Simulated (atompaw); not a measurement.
## Varying the PAW (atompaw) potential for helium (He)

Base potential:

```
Element                 : helium (He)
Generator               : atompaw 4.2.0.5
Type                    : PAW
Functional              : PBE
Relativity              : scalar-relativistic
Frozen core             : none
Valence charge          : 2
Reference configuration : 1s2
Partial waves           : 1s (bound): rc 0.80 bohr; 1s channel at -0.65 Ry: rc 0.80 bohr
Local potential         : bessel scheme, radius 0.60 bohr
Core correction         : none
Augmentation charge     : besselshape compensation charge, radius 0.75 bohr; PAW radius 0.80 bohr; waves and projectors: custom polynom2 7 10 vanderbiltortho
```

Cutoffs, loose and tight: the cutoffs (Ry, on a coarse ladder) from which the occupation-weighted sum of valence levels, in a spherical-Bessel basis at the reference potential, stays within 10 and 1 mRy of its value at 400 Ry. They see the waves, projectors and local potential, not the compensation charge or the core. A dash means not determined.

Cutoffs are not given where the Bessel-basis levels miss the radial ones by over 6 mRy, ghosts where they miss by over 20 mRy; a channel whose overlap is not positive is not tested.

```csv
change,outcome,"cutoff, loose","cutoff, tight",bound ghosts
base,generated,–,–,none
"waves 1s (bound): rc 0.60 bohr; 1s channel at -0.65 Ry: rc 0.60 bohr; local potential bessel scheme, radius 0.46 bohr; augmentation besselshape compensation charge, radius 0.58 bohr; PAW radius 0.60 bohr; waves and projectors: custom polynom2 7 10 vanderbiltortho",failed: atompaw: The overlap operator has at least one negative eigenvalue!,–,–,–
wave 1s channel at -0.65 Ry: rc 0.80 bohr becomes 1s channel at -0.65 Ry: rc 0.54 bohr,failed: atompaw: The overlap operator has at least one negative eigenvalue!,–,–,–
"local potential bessel scheme, radius 0.32 bohr",generated,–,–,none
wave 1s (bound): rc 0.80 bohr becomes 1s (bound): rc 0.70 bohr,failed: atompaw: The overlap operator has at least one negative eigenvalue!,–,–,–
"augmentation sinc compensation charge, radius 0.75 bohr; PAW radius 0.80 bohr; waves and projectors: custom polynom2 7 10 vanderbiltortho",generated,–,–,none
functional PBEsol,generated,–,–,none
"augmentation besselshape compensation charge, radius 0.74 bohr; PAW radius 0.80 bohr; waves and projectors: custom polynom2 7 10 vanderbiltortho",generated,–,–,none
```

(1) What comes out with this change to the base: reference 1s1.5?

(2) What comes out with this change to the base: augmentation besselshape compensation charge, radius 0.75 bohr; PAW radius 0.80 bohr; waves and projectors: custom rrkj vanderbiltortho?

Answers

(1) outcome: generated; bound ghosts: not determined.

(2) outcome: generated; cutoff, loose: 55 Ry; cutoff, tight: 80 Ry; bound ghosts: none.

Timing: 10 timed runs behind this (3 unconverged or failed) lasted 0.15 to 0.67 s of wall time each (median 0.34 s), on one thread (processor not recorded).
